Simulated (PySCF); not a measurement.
Compound: Ga(SbMe3)H3, C3H12GaSb.
Bonds: Ga1–Sb2, Sb2–C3, Sb2–C4, Sb2–C5. Hydrogens: H15, H16, H17 on Ga1; H6, H7, H8 on C3; H9, H10, H11 on C4; H12, H13, H14 on C5.

Method: PySCF, PBE0-D3(BJ)/def2-SVP geometry optimisation, gas phase, def2 core potentials past Kr; density fitting, grid level 1; the optimiser is geomeTRIC in internal coordinates, started from a GFN1-xTB structure with every atom displaced at random (about 0.03 Å).

Step 0: E = -62201.3236 eV
```
atom  x, y, z in Å  |  force x, y, z in eV/Å
Ga1     0.0838   -0.0501   -2.9670   -1.492   2.104   0.272
Sb2    -0.0111   -0.0216   -0.1906    0.936  -0.181  -0.136
C3      1.0608    1.4554    0.9039    3.573  -0.923   0.146
C4     -1.7452    0.2386    0.8835   -4.154  -0.288   0.957
C5      0.6956   -1.7411    0.8931   -2.999   2.459   2.847
H6      0.9958    1.3409    1.9951   -0.282  -0.285   0.011
H7      0.8115    2.4584    0.6775   -0.760   1.403  -0.572
H8      2.2266    1.4142    0.6745   -2.212  -0.153   0.283
H9     -2.3163    1.1972    0.6969    0.777  -0.625  -0.252
H10    -2.5503   -0.5693    0.6658    1.292   0.987  -0.051
H11    -1.7128    0.2002    1.9959    0.765  -0.047  -0.357
H12     0.1471   -2.6018    0.6759   -1.242  -1.739  -0.734
H13     1.6639   -1.8913    0.6692    4.076  -0.628  -0.827
H14     0.5626   -1.5633    2.0182    0.306  -0.031  -1.379
H15     1.5487   -0.0197   -3.1777    1.590  -0.010  -0.149
H16    -0.7338    1.4137   -3.1407    0.535  -0.887   0.121
H17    -0.7553   -1.2610   -3.2133   -0.708  -1.156  -0.181
```

Step 1: E = -62202.2105 eV
```
atom  x, y, z in Å  |  force x, y, z in eV/Å
Ga1     0.0684   -0.0166   -2.9336   -0.261   0.242   0.042
Sb2    -0.0074   -0.0088   -0.1692   -0.198   0.023   0.264
C3      1.1191    1.4628    0.8995    0.418   0.325   0.157
C4     -1.8582    0.2459    0.9069   -0.708  -0.064   0.205
C5      0.7136   -1.7326    0.8885   -0.154  -0.022   0.093
H6      1.0272    1.3215    1.9873   -0.179  -0.033  -0.051
H7      0.8190    2.4893    0.6367   -0.183  -0.127  -0.010
H8      2.1887    1.3867    0.6573    0.016  -0.144  -0.135
H9     -2.3652    1.1971    0.6797    0.289   0.082  -0.177
H10    -2.5967   -0.5333    0.6546    0.229  -0.103  -0.190
H11    -1.7473    0.2036    2.0035    0.377  -0.003  -0.097
H12     0.1184   -2.6189    0.6236    0.085   0.030  -0.108
H13     1.7708   -1.8995    0.6456    0.005  -0.056  -0.027
H14     0.6008   -1.5544    1.9654    0.072   0.031   0.079
H15     1.6291   -0.0065   -3.1265    0.055  -0.086   0.013
H16    -0.6979    1.3641   -3.0819    0.051   0.008  -0.051
H17    -0.8109   -1.3011   -3.1772    0.087  -0.102  -0.008
```

**Question.** Estimate the geometry and energy of step 2. (The exact step hangs on the optimiser's Hessian estimate; all steps are aligned on step 1, rigid shifts and turns removed.)

**Answer.** E = -62202.2690 eV, largest force 0.329 eV/Å
```
atom  x, y, z in Å  |  force x, y, z in eV/Å
Ga1     0.0449    0.0030   -2.9152   -0.102   0.038   0.059
Sb2    -0.0154   -0.0027   -0.1508    0.137  -0.090  -0.007
C3      1.1256    1.4718    0.9061    0.030   0.189   0.058
C4     -1.8613    0.2410    0.8970   -0.289   0.045   0.150
C5      0.7056   -1.7340    0.9012    0.034  -0.073  -0.083
H6      1.0118    1.3266    1.9904   -0.040   0.005  -0.021
H7      0.7906    2.4847    0.6313   -0.022  -0.105   0.018
H8      2.1869    1.3800    0.6440    0.061  -0.043  -0.056
H9     -2.3219    1.2063    0.6437    0.065   0.029  -0.043
H10    -2.5696   -0.5506    0.6181    0.032  -0.065  -0.056
H11    -1.6966    0.2002    1.9843    0.071  -0.001  -0.038
H12     0.1114   -2.6163    0.6143    0.084   0.076  -0.007
H13     1.7646   -1.9073    0.6464   -0.150   0.001   0.017
H14     0.6076   -1.5665    1.9815    0.020   0.002   0.059
H15     1.6156   -0.0150   -3.0905   -0.039  -0.051  -0.005
H16    -0.7098    1.3797   -3.0884    0.014   0.058  -0.040
H17    -0.8185   -1.3014   -3.1533    0.094  -0.015  -0.005
```

The energy changes by -0.0585 eV. The first-order estimate −F·Δx gives -0.0961 eV and the mean of the old and new forces, exact on a quadratic surface, -0.0584 eV. The step makes an angle of 54° with the force vector and moves no atom by more than 0.057 Å.

The cost below is that of the whole optimisation. On one thread, Arm Neoverse V1 (aarch64), no GPU, shared host, this took 1.9 min of wall time and 0.65 GiB of memory at its peak.
